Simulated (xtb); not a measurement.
xtb input (GFN2-xTB):

```bash
xtb mol.xyz --gfn 2 --sp --chrg 0 --uhf 4
```
mol.xyz:
```
1

W      0.00000000     0.00000000     0.00000000
```

From its output:

```
[ERROR] Program stopped due to fatal error
-3- Single point calculation terminated
-2- xtb_calculator_singlepoint: Electronic structure method terminated
-1- scf: Self consistent charge iterator did not converge
########################################################################
```

The run did not converge; its last values are not results.
